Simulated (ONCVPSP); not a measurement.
# Pseudopotential generation for He (Z = 2): ONCV, PBE, scalar-relativistic.

He (Z = 2), optimised norm-conserving Vanderbilt (ONCV), made with ONCVPSP 4.0.1 (PBE, scalar-relativistic). Core none, reference 1s2. Waves: 1s: rc 0.65 bohr, ncon 4, nbas 7, qcut 18.1 1/bohr, local; p scattering state at 0.02 Ha: rc 0.65 bohr, ncon 4, nbas 7, qcut 12.1 1/bohr, 2 projectors, debl 0.8 Ha. Local part: the s channel. Core correction: none.

All-electron outer shells of the reference configuration (PBE, scalar-relativistic, ld1.x):

```
shell  level (eV)  outermost node (bohr)  outermost maximum (bohr)
   1s      -15.76                      –                      0.56
```

(1) Estimate the cutoffs (Ha) at which the residual kinetic energy of the hardest occupied pseudo-wave falls to 1 and 0.1 mHa per electron.

(2) Does the potential have ghost states?

(3) Tests: 1s1; 1s1.5. Which has the largest error in its energy relative to the reference configuration, and how large is it?

## Answers

(1) 82 Ha and 111 Ha.

(2) No bound ghost flagged; no localised positive-energy state flagged.

(3) 1s1, with +4.4 meV (all-electron minus pseudo) on +26.96 eV.

Cost: the ONCVPSP run behind this took 1.5 s of wall time on one thread (processor not recorded).
